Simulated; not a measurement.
Species: Ac2.75+. Configuration: [Rn] 7s(up 0.25, down 0) (fractional occupations, a model configuration). Calculated with a radial shooting solver on a logarithmic mesh with Libxc functionals: scalar-relativistic Kohn-Sham, BLYP, spin-polarised, spherical densities, finite nucleus; Fermi nuclear charge, rms radius 5.6697 fm.

Radial electron density D(r) = 4 pi r^2 rho(r):

r (bohr),D(r) (e/bohr),spin D(r)
0.001975,43.92,0.000367
0.002299,52.20,0.000429
0.002698,61.94,0.000497
0.003166,72.59,0.000566
0.003686,83.26,0.000626
0.004325,94.62,0.000677
0.005036,104.9,0.000705
0.005909,114.5,0.000702
0.006935,121.9,0.000655
0.008073,126.2,0.000565
0.009474,127.2,0.000421
0.01103,125.0,0.000251
0.01294,120.3,0.0000688
0.01519,115.1,-0.0000645
0.01768,112.2,-0.0000852
0.02075,114.2,0.0000625
0.02416,122.6,0.000382
0.02835,137.6,0.000848
0.03327,155.3,0.00128
0.03873,168.7,0.00145
0.04545,173.0,0.00121
0.05291,165.7,0.000608
0.06209,150.5,-0.00000939
0.07286,138.2,-0.00000270
0.08482,138.4,0.000882
0.09954,151.2,0.00223
0.1168,164.1,0.00275
0.136,161.3,0.00174
0.1596,138.4,0.000149
0.1858,111.5,0.000333
0.218,98.55,0.00302
0.2558,106.3,0.00526
0.2978,116.4,0.00372
0.3495,109.9,0.000146
0.4069,86.14,0.000834
0.4775,58.43,0.00743
0.5603,41.99,0.0119
0.6523,36.49,0.00708
0.7655,32.78,-0.000893
0.8912,26.52,0.00237
1.046,18.65,0.0187
1.227,12.77,0.0299
1.429,9.655,0.0211
1.677,7.563,0.000989
1.952,5.582,-0.00138
2.291,3.442,0.0298
2.688,1.741,0.0775
3.129,0.7692,0.105
3.672,0.2897,0.0984
4.275,0.1099,0.0667
5.017,0.03753,0.0314
5.887,0.01077,0.0102
6.854,0.002462,0.00243
8.043,0.0003449,0.000344

D(r) has 4 maxima, at r = 0.00918, 0.0444, 0.124, 0.308 bohr, and minima at 0.0183, 0.0783, 0.220 bohr, inside which lie 1.86, 10.86, 30.07 electrons.

Cost: the run behind this took 0.42 s of wall time on one thread (processor not recorded).
